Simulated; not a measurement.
The gradient vanishes at this geometry of F2Mg (charge +1), reached from a start meant as [MgF2]+, here in pieces FMg + F (point group C∞v).

```xyz
3

Mg     0.2401    -1.4288     1.2557
F     -0.2647     1.5748    -1.3840
F      0.0245    -0.1460     0.1283
```
Charge +1, spin multiplicity 2.

Task: Minimum or saddle, according to PBE/def2-TZVP, unrestricted?

Result: Saddle of order 2, 57i, 57i cm⁻¹. Harmonic wavenumbers (cm⁻¹): 57i, 57i, 106, 772. The lowest imaginary mode moves mainly F3. Stepping along it and relaxing lowers the energy by 169.4 kJ/mol: it rearranges (formed Mg1–F2), and the point group is then C2v (minimum). At the final point <S²> = 0.75. At the first point: Which piece holds the charge and spin is not read from the run.
